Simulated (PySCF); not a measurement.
**The 18-electron isoelectronic series, spin-free X2C**

All values are computed (PySCF 2.14, energy differences of UHF-based or UKS calculations, no spin-orbit coupling). Each ion has its own even-tempered basis scaled to its charge (17s12p4d4f for the first); frozen: 1s2. Ionisation energies in eV.

```tsv
ion	configuration	UHF	MP2 (outer shells)	CCSD (outer shells)	CCSD(T) (outer shells)	LDA	PBE	PBE0	NIST (with spin-orbit, Breit and QED)
Au⁶¹⁺	[Ar] (1S)	6874.7	6875.8	6875.8	6875.8	6874.8	6875.8	6876.0	6724 ± 12 (t)
Hg⁶²⁺	[Ar] (1S)	7093.2	7094.4	7094.3	7094.3	7093.2	7094.3	7094.6	6933 ± 15 (t)
Tl⁶³⁺	[Ar] (1S)	7315.6	7316.7	7316.7	7316.7	7315.5	7316.6	7316.9	7146 ± 19 (t)
Pb⁶⁴⁺	[Ar] (1S)	7541.8	7543.0	7542.9	7542.9	7541.7	7542.8	7543.1	7362 ± 24 (t)
Po⁶⁶⁺	[Ar] (1S)	8005.8	8007.0	8006.9	8006.9	8005.6	8006.8	8007.1	7810 ± 40 (t)
At⁶⁷⁺	[Ar] (1S)	8243.7	8244.9	8244.9	8244.9	8243.5	8244.7	8245.0	8030 ± 40 (t)
Rn⁶⁸⁺	[Ar] (1S)	8485.5	8486.8	8486.8	8486.8	8485.2	8486.5	8486.8	8260 ± 50 (t)
Fr⁶⁹⁺	[Ar] (1S)	8731.4	8732.7	8732.7	8732.7	8731.0	8732.3	8732.6	8500 ± 50 (t)
Ra⁷⁰⁺	[Ar] (1S)	8981.2	8982.4	8982.4	8982.4	8980.8	8982.1	8982.5	8730 ± 60 (t)
```

Interpolate the row of Bi⁶⁵⁺.

configuration [Ar] (1S); UHF 7771.9; MP2 (outer shells) 7773.2; CCSD (outer shells) 7773.1; CCSD(T) (outer shells) 7773.1; LDA 7771.7; PBE 7772.9; PBE0 7773.2; NIST (with spin-orbit, Breit and QED) 7580 ± 30 (t).

Each ion has its own basis, so a series isn't perfectly smooth.

NIST values marked (s) are semi-empirical, (t) theoretical. Open shells are high-spin determinants of the terms that Hund's rules give.

Spin-orbit coupling of the open shells is absent from the calculated values and included in NIST's; it grows fast with Z.
